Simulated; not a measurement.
Task: The roentgenium ion Rg6+ is in [Rn] 5f14 6d5. Method: scalar-relativistic Kohn-Sham, PBEsol, spin-polarised, spherical densities, finite nucleus; Fermi nuclear charge, rms radius of each element as measured or else 0.836 A^(1/3) + 0.57 fm; computed with a radial shooting solver on a logarithmic mesh with Libxc functionals. Open shells are filled with parallel spins first. One electron is removed from 6d, 6s, 5f, 6p in turn, with full relaxation. Which removal costs least, and what does each cost?

Result: 6d 86.335 eV; 6p 139.48 eV; 5f 153.56 eV; 6s 213.14 eV. The 6d electron leaves first.

Time and hardware: 5 timed runs behind this took 0.34 to 0.37 s of wall time each (median 0.36 s), on one thread (processor not recorded).
